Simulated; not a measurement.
Program: an electronic-structure code.

The input (input.yaml):

```yaml
crystal:
  periodic: [false, false, false]
  atoms:
    - { symbol: Ga, position_ang: [-0.173036, -0.343768, -0.654557] }
    - { symbol: F, position_ang: [1.394155, -1.096622, -0.856363] }
    - { symbol: O, position_ang: [-0.645637, 0.870279, -1.853582] }
    - { symbol: O, position_ang: [-1.403834, -1.228258, 0.260463] }
    - { symbol: H, position_ang: [2.102897, 0.472183, 1.518063] }
    - { symbol: Se, position_ang: [0.805177, 1.127356, 1.563691] }
    - { symbol: H, position_ang: [-0.016061, 1.137525, -2.503577] }
    - { symbol: H, position_ang: [-2.308581, -1.113175, 0.016946] }
    - { symbol: H, position_ang: [0.24502, 0.174481, 2.508919] }
basis:
  gaussian: { orbitals: def2-SVP }
hamiltonian:
  xc: hf
neb:
  order_check: false
  images: 8
  f_tol: 0.03
  max_iterations: 8
  climbing: false
  final_atoms:
    - { symbol: Ga, position_ang: [-0.173036, -0.343768, -0.654557] }
    - { symbol: F, position_ang: [1.394155, -1.096622, -0.856363] }
    - { symbol: O, position_ang: [-0.645637, 0.870279, -1.853582] }
    - { symbol: O, position_ang: [-1.403834, -1.228258, 0.260463] }
    - { symbol: H, position_ang: [2.102897, 0.472183, 1.518063] }
    - { symbol: Se, position_ang: [0.805177, 1.127356, 1.563691] }
    - { symbol: H, position_ang: [-0.016061, 1.137525, -2.503577] }
    - { symbol: H, position_ang: [-2.308581, -1.113175, 0.016946] }
    - { symbol: H, position_ang: [0.24502, 0.174481, 2.508919] }
  initial_path: idpp
```

Launched with:

```bash
$ dft run input.yaml --threads 2 --pin off --max-ram 3072MiB --backend cpu --events-out ev --progress --plain --runs-dir out
```

Q: What happens when this is run?

A: The input was rejected before any iteration.

```
Error: invalid value for `neb.final_atoms`: is identical to crystal.atoms — the two endpoints must differ for a path to exist
```

Run time: the run behind this (9 atoms in its input) lasted 0.02 s of wall time on 2 threads of Arm Neoverse V2. The host was shared with other jobs. The program was a development build.
